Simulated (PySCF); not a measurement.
GaH6NO, neutral, multiplicity 1. Atoms are numbered in the order given.

```xyz
9

Ga    -0.4384     0.2882     0.0000
H     -1.1865     0.4091     1.3855
H     -1.1865     0.4091    -1.3855
O      1.3353     0.7839     0.0000
H      1.5333     1.7242     0.0000
N      0.3162    -1.6877     0.0000
H      1.3130    -1.4462     0.0000
H      0.1106    -2.2440    -0.8294
H      0.1106    -2.2440     0.8294
```
Charge 0, spin multiplicity 1.

The structure is a stationary point at ωB97X-D3(BJ)/def2-SVP.

Computed with C-PCM-ωB97X/def2-SVP (PySCF).

The values are the electrostatic part of the solvation free energy, E(continuum) − E(gas) at the gas-phase geometry, in a cavity of scaled van der Waals radii (PySCF's table); cavitation and dispersion terms are not included. A continuum can't describe solvent molecules that bind to the metal. In vacuum the orbital gap is 11.78 eV. The dipole moment in vacuum is 3.65 D.

| solvent | ε | ΔG(elec) (kcal/mol) | dipole (D) | gap (eV) |
|---|---|---|---|---|
| water | 78.36 | -12.1 | 4.34 | 12.36 |
| dichloromethane | 8.93 | -10.7 | 4.26 | 12.32 |
| n-hexane | 1.88 | -5.4 | 3.94 | 12.10 |
